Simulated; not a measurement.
Mulliken charges of `C[Si](O)(Cl)Cl` from B3LYP/def2-TZVPP (PBE0-D4/def2-TZVP geometry).

```tsv
atom	x (Å)	y (Å)	z (Å)	charge (e)
C1	-1.218	0.372	0.073	-0.378
Si2	0.515	-0.154	-0.237	0.703
O3	1.241	-0.422	1.193	-0.376
Cl4	0.570	-1.856	-1.380	-0.245
Cl5	1.540	1.281	-1.285	-0.245
H6	-1.734	0.562	-0.869	0.115
H7	-1.228	1.287	0.670	0.116
H8	-1.753	-0.409	0.617	0.116
H9	2.156	-0.706	1.199	0.193
```

Q: By hand: the dipole of these point charges (1 e Å = 4.8032 D).

A: Σ q r = (-0.290, 0.081, 0.291) e Å, of length 0.419 e Å = 2.01 D.

Q: How does the dipole of the full density compare? (Best estimate.)

A: the program gave: (-0.059, 0.012, 0.202) e Å, 1.01 D; the point charges give 1.99 times that, at 29° from its direction.

Point charges leave out the atoms' own dipoles, such as those of lone pairs, and Mulliken's split depends on the basis, so the two needn't agree.

B3LYP here is the variant with VWN-RPA as its local correlation; programs differ in this.

Wall times of runs on this molecule (9 atoms): PBE0-D4/def2-TZVPP single point, 3.4 s; PBE0-D4/def2-TZVP relaxation, 28 s; PBE0-D4/def2-TZVP vibrational analysis, 2.1 min. They ran on 4 threads of Arm Neoverse V1. The hosts were shared with other jobs. The program was a development build.
